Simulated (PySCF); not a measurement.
## NMR data sheet: C₄H₃FO₄Si

* Formula: C4H3FO4Si
* SMILES: C=C[Si]1(F)OC(=O)C(=O)O1
* InChI: InChI=1S/C4H3FO4Si/c1-2-10(5)8-3(6)4(7)9-10/h2H,1H2
* Point group of the computed structure: C1
* Degrees of unsaturation: 4
* Carbon signals: 3
* Proton signals: 3

Molfile (atoms numbered from 1):
```
C4H3FO4Si
     RDKit          3D

 13 13  0  0  0  0  0  0  0  0999 V2000
   -2.1481   -0.0404    0.9688 C   0  0  0  0  0  0  0  0  0  0  0  0
   -1.6663   -0.8053   -0.0040 C   0  0  0  0  0  0  0  0  0  0  0  0
    0.0180   -0.6313   -0.7813 Si  0  0  0  0  0  4  0  0  0  0  0  0
    0.2301   -1.5088   -2.0961 F   0  0  0  0  0  0  0  0  0  0  0  0
    1.2993   -0.9213    0.2230 O   0  0  0  0  0  0  0  0  0  0  0  0
    2.1055    0.1407    0.3794 C   0  0  0  0  0  0  0  0  0  0  0  0
    3.0665    0.1593    1.0756 O   0  0  0  0  0  0  0  0  0  0  0  0
    1.5740    1.3133   -0.4760 C   0  0  0  0  0  0  0  0  0  0  0  0
    2.0516    2.3971   -0.5538 O   0  0  0  0  0  0  0  0  0  0  0  0
    0.4648    0.9227   -1.1232 O   0  0  0  0  0  0  0  0  0  0  0  0
   -3.1363   -0.1943    1.3707 H   0  0  0  0  0  0  0  0  0  0  0  0
   -1.5809    0.7681    1.4007 H   0  0  0  0  0  0  0  0  0  0  0  0
   -2.2827   -1.5995   -0.4017 H   0  0  0  0  0  0  0  0  0  0  0  0
  1  2  2  0
  2  3  1  0
  3  4  1  0
  3  5  1  0
  5  6  1  0
  6  7  2  0
  6  8  1  0
  8  9  2  0
  8 10  1  0
 10  3  1  0
  1 11  1  0
  1 12  1  0
  2 13  1  0
M  END
```

PySCF 2.14 calculation with GFN2-xTB geometry and shieldings: GIAO PBE0/pcSseg-1; one conformer, gas phase, non-relativistic Hamiltonian, averaged over atoms made equivalent by symmetry, fast rotation or ring inversion.

References, each an isolated molecule treated in the same way: 1H (σ = 31.72 ppm) and 13C (σ = 186.93 ppm) and 29Si (σ = 349.16 ppm) against TMS; 19F (σ = 170.95 ppm) vs CFCl3; 17O (σ = 336.08 ppm) vs H2O.

```tsv
carbon	δC, type	δH (multiplicity)	HMBC from (2–3 bonds)	span of the C tensor (ppm)
C1	156.4, CH2	H11 7.15 (m); H12 6.56 (m)	H13	278
C2	127.1, CH	6.08 (m)	H11, H12	218
C6/C8	156.5, C	–	–	172
```

Other nuclei:
```tsv
atoms	nucleus	environment	δ (ppm)	σ (ppm)
F4	19F	fluorine bonded to Si	-143.6	314.6
Si3	29Si	silicon bonded to C, F, 2 O, in a 5-membered ring	-49.2	398.3
O7/O9	17O	carbonyl oxygen	477.5	-141.4
O5/O10	17O	oxygen bonded to C, Si, in a 5-membered ring	224.5	111.6
```

Carbon types of the structure: 2 × C, 1 × CH, 1 × CH2, which accounts for all hydrogens. δC 156.5: carbonyl carbon. δC 156.4: terminal =CH2 carbon; as expected for a trigonal carbon in a double bond. δC 127.1: alkene CH; the olefinic region. δH 7.15, 6.56: hydrogen on a terminal =CH2 carbon; a vinylic proton, deshielded by the sp2 carbon and the C=C anisotropy. δH 6.08: hydrogen on an alkene CH; a vinylic proton, deshielded by the sp2 carbon and the C=C anisotropy.

Splittings by 19F in the carbon and heteronuclear signals aren't shown, as no couplings were computed. Shifts are as computed. Against solution values, carbons near 30 ppm lie about +3 ppm off and those near 130 ppm about +5 ppm. Of 1211 compounds with measured shifts, 218 miss one by over three times the rms of a fit or turn the order of signals round; such compounds aren't used in these exercises. Unscaled 19F shifts against computed CFCl3 carry errors that often reach 10 to 50 ppm. Unscaled 17O shifts of doubly bonded oxygen tend to come out too high, by tens of ppm or more. Experimental scales use liquid or dissolved standards, which lie at an offset from isolated H2O (liquid H2O: subtract about 36 ppm). No couplings were computed; multiplicities are counted from neighbouring protons, with m where these are inequivalent, close in shift, in a saturated or five-membered ring or joined by F or P, and br s for small geminal =CH2 splittings.

The PBE0/pcSseg-1 NMR shielding run behind this (13 atoms in its input) took 76 s (wall time) on one thread (processor not recorded).
